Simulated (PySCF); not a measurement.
Results of a calculation; reference values are marked as such.
**CH6ClGe2**

CH6ClGe2 is a small molecule (built as: Ge site whose three back bonds go to CH3, GeH3, Cl), neutral, doublet. The structure, one conformer, was relaxed in the gas phase by PBE0-D3(BJ)/def2-SVP. No frequency run checks that it is a minimum.

SMILES: [CH3][Ge]([Cl])[GeH3]

```xyz
10

Ge   -0.469   -0.860    0.339
C    -1.750    0.384   -0.478
Ge    1.876   -0.284   -0.056
Cl   -0.756   -0.634    2.500
H    -1.538    1.402   -0.114
H    -2.775    0.110   -0.191
H    -1.657    0.359   -1.573
H     2.768   -1.234    0.758
H     2.193   -0.440   -1.555
H     2.149    1.172    0.371
```
(Å; atoms numbered from 1)

EPR values by unrestricted B3LYP, IGLO-III on C Cl, def2-TZVP-core on Ge, pcH-1 on H (-core: s and p functions uncontracted, three tight s functions added).

Q: Predict g and the largest hyperfine couplings. Where does the spin sit?

A: g = 2.0027, 2.0076, 2.0282. The spin sits on Ge1 (72 %, bonded to 1 C + 1 Cl + 1 Ge) by Mulliken populations.
| atom | isotope | isotropic (MHz) | dipolar, principal values (MHz) |
| --- | --- | --- | --- |
| Ge1 | 73Ge | -218.0 | -58.3, 28.6, 29.8 |
| H10 | 1H | 75.2 | -2.3, 0.1, 2.2 |
| Ge3 | 73Ge | -46.2 | -11.6, 5.2, 6.4 |
| H5 | 1H | 50.9 | -4.8, 1.1, 3.7 |
| Cl4 | 35Cl | 12.5 | -20.0, -17.2, 37.2 |
| C2 | 13C | 35.4 | -6.8, -6.1, 12.9 |

Q: How do the isotropic couplings move with BHandHLYP?

A: Ge1 -218.0 to -236.1 MHz, H10 75.2 to 73.0 MHz, Ge3 -46.2 to -45.7 MHz, H5 50.9 to 49.8 MHz.

Hyperfine couplings lack scalar relativity, which matters from Cu on.

The 2 runs behind this took 8.7 min in all, one thread each of Intel Xeon Platinum 8375C on a shared host, launched as `OMP_NUM_THREADS=1 python cluster_run.py task.json out`.
